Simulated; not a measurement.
Intended: C4CoO4 (SMILES [O+]#[C-]->[Co](<-[C-]#[O+])(<-[C-]#[O+])<-[C-]#[O+]), doublet (typed; the unrestricted solution is spin-contaminated), at a GFN2-xTB geometry (such geometries of metal compounds can be far from the true shape) (the multiplicity is a formal guess), HF/pcseg-1.

Here is a job for the program.
Input:
```yaml
crystal:
  periodic: [true, true, true]
  atoms:
    - {symbol: Co, position_ang: [-0.00000000, 0.00000000, -0.00000000]}
    - {symbol: O, position_ang: [1.34380130, 1.24503415, -2.27102784]}
    - {symbol: C, position_ang: [0.86099741, 0.75018521, -1.36126207]}
    - {symbol: O, position_ang: [-0.10742565, -1.32367666, 2.59804143]}
    - {symbol: C, position_ang: [-0.01698677, -0.80387044, 1.58449758]}
    - {symbol: O, position_ang: [-0.43982013, -2.49503246, -1.44735991]}
    - {symbol: C, position_ang: [-0.31409387, -1.50642719, -0.88834170]}
    - {symbol: O, position_ang: [-0.79655552, 2.57367497, 1.12034632]}
    - {symbol: C, position_ang: [-0.52991678, 1.56011242, 0.66510619]}
basis:
  gaussian:
    orbitals: pcseg-1.json
hamiltonian:
  xc: hf
magnetization: {spin_polarized: true, initial_magnetization: 1}
```
The basis file holds pcseg-1 in the JSON format of the Basis Set Exchange.

Output, abridged:

```
Error: YAML parse error: error: line 2 column 3: crystal: missing field `lattice` (a structure is typed as `lattice` and `atoms`, a molecule's as `atoms` in Å alone, or read from a run's directory, `checkpoint`)
 --> <input>:2:3
  |
1 | crystal:
2 |   periodic: [true, true, true]
  |   ^ crystal: missing field `lattice` (a structure is typed as `lattice` and `atoms`, a molecule's as `atoms` in Å alone, or read from a run's directory, `checkpoint`)
3 |   atoms:
4 |     - {symbol: Co, position_ang: [-0.00000000, 0.00000000, -0.00000…
  |
```

Q: Why isn't this the intended calculation, and what should change?

A: periodic was left true beside a Gaussian basis. The program stops before any SCF cycle: `Error: YAML parse error: error: line 2 column 3: crystal: missing field 'lattice' (a structure is typed as 'lattice' and 'atoms', a molecule's as 'atoms' in Å alone, or read from a run's directory, 'checkpoint')`. Mend: periodic: [false, false, false].
```diff
 crystal:
-  periodic: [true, true, true]
+  periodic: [false, false, false]
   atoms:
```
The mended run converges to -1831.87398 Eh.
